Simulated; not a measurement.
Charge is removed step by step from the 6p (averaged over the sub-levels emptied) level of Rg, starting from [Rn] 5f14 6d10 7s1. All-electron calculation, Dirac Kohn-Sham, PBE, spin-unpolarised, spherical densities, finite nucleus; Fermi nuclear charge, rms radius 6.05 fm (estimated from 0.836 A^(1/3) + 0.57 fm). Program: a radial shooting solver on a logarithmic mesh with Libxc functionals.

| removed (e) | E - E(0) (eV) | eigenvalue (eV) | E minus straight line (eV) |
|---|---|---|---|
| 0 | 0.000 | -61.462 | 0.000 |
| 0.25 | 15.721 | -64.329 | -1.131 |
| 0.5 | 32.176 | -67.330 | -1.529 |
| 0.75 | 49.396 | -70.449 | -1.161 |
| 1 | 67.409 | -73.673 | 0.000 |

Removing the whole electron costs 67.409 eV by Delta-SCF, against 61.462 eV from minus the eigenvalue at the starting occupation. Slater's transition state (half an electron removed) gives 67.330 eV. Integrating minus the eigenvalue over the occupation (Janak's theorem) gives 67.409 eV. The mean slope of the eigenvalue, de/dn, is 12.2 eV per electron.

Run times: 5 timed runs behind this needed 0.25 to 0.3 s of wall time each (median 0.26 s), on one thread (processor not recorded).
